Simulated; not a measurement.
Consider the adduct formation: `CBC` + `[AsH3]` → `C[BH-](C)[AsH3+]`.

Computed with an electronic-structure code on PBE0-D4/def2-TZVP structures; ΔE is electronic, products minus reactants. CBS: MP2 limit from def2 TZ/QZ plus the TZ coupled-cluster correction, frozen cores. For As outer-core shells are correlated without core-valence functions, which leaves a few kJ/mol of doubt a bond. Scalar relativity is left out up to krypton.

```tsv
species	CCSD/def2-TZVPP energy (Eh)
`CBC`	-105.03932
`[AsH3]`	-2236.23597
`C[BH-](C)[AsH3+]`	-2341.28155
```

Question: Work out ΔE.

Answer: ΔE = (-2341.28155) − (-105.03932) − (-2236.23597) = -0.00626 Eh = -16.4 kJ/mol. CCSD(T)/CBS gives -20.8 kJ/mol.

Largest T1 diagnostic among the species: 0.011.

At CCSD(T), def2-SVP lies +5.7 kJ/mol from the extrapolated value and def2-TZVPP −3.9 kJ/mol. In def2-TZVPP, CCSD(T) changes the Hartree–Fock value by −59.3 kJ/mol (the triples alone add −8.2 kJ/mol) and MP2 changes it by −71.2 kJ/mol. The D4 term adds −20.0 kJ/mol with B3LYP and −10.9 kJ/mol with PBE0; it sums over pairs of atoms, weighted by their polarisabilities, and B3LYP, whose exchange is more repulsive, gets the larger term.

B3LYP here is the variant with VWN-RPA as its local correlation; programs differ in this.

Wall times of runs on species here (4 to 14 atoms): CCSD(T)/def2-SVP single point (3 runs), 0.25 to 19 s each; PBE0-D4/def2-TZVP vibrational analysis (3 runs), 4.7 s to 6.2 min each. They ran on 2 to 4 threads of Arm Neoverse N1 (where recorded). Some hosts were shared, so the times are rough. The program was a development build.
